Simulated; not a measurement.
The fermium ion Fm93+, configuration [He] 2s2 2p3. Method: scalar-relativistic Kohn-Sham, PBEsol, spin-polarised, spherical densities, finite nucleus; open shells are filled with parallel spins first (spin-orbit coupling, left out, can overturn this in heavy ions); Fermi nuclear charge, rms radius 5.89 fm (estimated from 0.836 A^(1/3) + 0.57 fm); computed with a radial shooting solver on a logarithmic mesh with Libxc functionals.

Unscreened Slater integrals over Kohn-Sham orbitals (eV). They are taken over the spin-up orbitals.

| integral | value |
|---|---|
| F0(2p,2p) | 532.54 |
| F2(2p,2p) | 249.96 |
| F0(2p,2s) | 512.42 |
| G1(2p,2s) | 299.89 |
| F0(2p,1s) | 730.86 |
| G1(2p,1s) | 137.64 |
| F0(2s,2s) | 502.14 |
| F0(2s,1s) | 723.47 |
| G0(2s,1s) | 81.887 |
| F0(1s,1s) | 2197.2 |

Derived for the open shells (J is the average intra-shell exchange parameter used in DFT+U). 2p: J = F2/5 = 49.99 eV.

The calculation behind this took 0.07 s of wall time on one thread (processor not recorded).
